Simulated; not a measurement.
Q: Coulomb parameter of the 5d shell of the osmium ion Os3+ in the model configuration [Xe] 4f14 5d4 6s1, as a second difference U = [E(n + 0.5) + E(n - 0.5) - 2 E(n)] / (0.5)^2 with all orbitals relaxed. "Bare": the charge of the atom changes with n. "Screened": the 6s shell takes up the change at fixed total charge, which measures U(5d,5d) + U(6s,6s) - 2 U(5d,6s). All-electron calculation, Dirac Kohn-Sham, PBE, spin-unpolarised, spherical densities, point nucleus; open shells are shared between the two j in proportion to 2j + 1. Program: a radial shooting solver on a logarithmic mesh with Libxc functionals. Estimate both.

A: U(bare) = 12.897 eV, U(screened by 6s) = 1.166 eV.

Cost: 5 timed runs behind this needed 0.18 s of wall time each, on one thread (processor not recorded).
